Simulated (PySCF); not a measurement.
Compound: SnH2Me(vinyl), C3H8Sn.
Bonds: Sn1–C4, Sn1–C8, C8–C9. Hydrogens: H2, H3 on Sn1; H5, H6, H7 on C4; H10 on C8; H11, H12 on C9.

Method used: PBE0-D3(BJ)/def2-SVP geometry optimisation, gas phase, def2 core potentials past Kr (PySCF).

Task: How far are the bound atoms from Sn1?

Result: 4 atoms: H3 1.720 Å, H2 1.721 Å, C8 2.145 Å, C4 2.150 Å. The nearest atom not counted as bound is H6, at 2.73 Å (others tie with it).

Task: List the angles at Sn1.

Result: 
```
    angle  degrees  distance of the outer atoms (Å)
H3–Sn1–C4    110.3                             3.18
H2–Sn1–C4    109.9                             3.18
H2–Sn1–C8    109.7                             3.17
H3–Sn1–C8    109.4                             3.16
C4–Sn1–C8    109.2                             3.50
H2–Sn1–H3    108.4                             2.79
```

Task: What is the shape at Sn1?

Result: Tetrahedral: angles from 108.4° to 110.3°; τ4 = (360° − α − β)/141° = 0.99 with α and β the two widest (0 for a square, 1 for a tetrahedron).

Task: What are the other bond lengths?

Result: C4–H5, C4–H6, C4–H7 1.099 Å; C8–C9 1.336 Å; C8–H10 1.098 Å; C9–H11 1.096 Å; C9–H12 1.097 Å.

Task: Give some angles away from the centre.

Result: Sn1–C8–C9 124.4°.

Task: What are the rotational constants (commonest isotopes, rigid rotor)?

Result: A = 9515, B = 2280, C = 1919 MHz: a near-prolate asymmetric top.

Point group: near Cs, missed by 0.34 Å at most; the miss may be what the optimiser left on a soft mode. Charge 0, singlet. No frequency check.

One conformer stands for the species.

Time and hardware: the PBE0-D3(BJ)/def2-SVP geometry optimisation behind this (12 atoms in its input) took 22 s (wall time) on one thread (processor not recorded).
